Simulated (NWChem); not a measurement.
|  | SMILES | formula | geometry optimised at |
|---|---|---|---|
| A | [NH3]->[AuH] | AuNH4 | PBE0/def2-SVP |
| B | C[O][InH2] | CH5InO | PBE-D3(BJ)/def2-SVP |
| C | [Cl][Sb]([OH])[Cl] | SbHOCl2 | PBE-D3(BJ)/def2-SVP |
| D | S[Te]Br | HTeSBr | PBE0/def2-SVP |

Rank by static isotropic polarisability, lowest first, as NWChem gives it at PBE/def2-SVPD; def2 core potentials past Kr. Flexible species stand in one conformer each, which need not be the lowest.

A (51.3 bohr³), B (61.5 bohr³), C (78.1 bohr³), D (91.0 bohr³)
